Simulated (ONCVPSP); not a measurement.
## Pseudopotential generation for K: ONCV, PBE, scalar-relativistic.

K (Z = 19), optimised norm-conserving Vanderbilt (ONCV), made with ONCVPSP 4.0.1 (PBE, scalar-relativistic). Core [Ar], reference 4s0.5 (charge +0.5). Waves: 4s: rc 3.05 bohr, ncon 5, nbas 8, qcut 2 1/bohr, 2 projectors, debl 0.8 Ha; p scattering state at 0.05 Ha: rc 2.80 bohr, ncon 4, nbas 9, qcut 3.3 1/bohr, 2 projectors, debl 3.4 Ha; d scattering state at 0.19 Ha: rc 2.60 bohr, ncon 5, nbas 8, qcut 3.7 1/bohr, 2 projectors, debl 2.2 Ha. Local part: polynomial inside 2.30 bohr (lpopt 5, dvloc0 2 Ha). Core correction: Teter function fitted to the true core (icmod 2), fcfact 0.35.

All-electron outer shells of the reference configuration (PBE, scalar-relativistic, ld1.x):

```json
{"shell": "4s", "level (eV)": "-4.28", "outermost node (bohr)": "1.58", "outermost maximum (bohr)": "3.78"}
```

(1) Is a potential produced?

## Answers

(1) No. ONCVPSP 4.0.1 stopped with "ERROR pspot: first pseudo wave function has node, program will stop": the optimised pseudo-wave of the first projector has a node, so the radial equation cannot be inverted for a potential. It happened in the p channel.

The ONCVPSP run behind this lasted 1.1 s of wall time on one thread (processor not recorded).
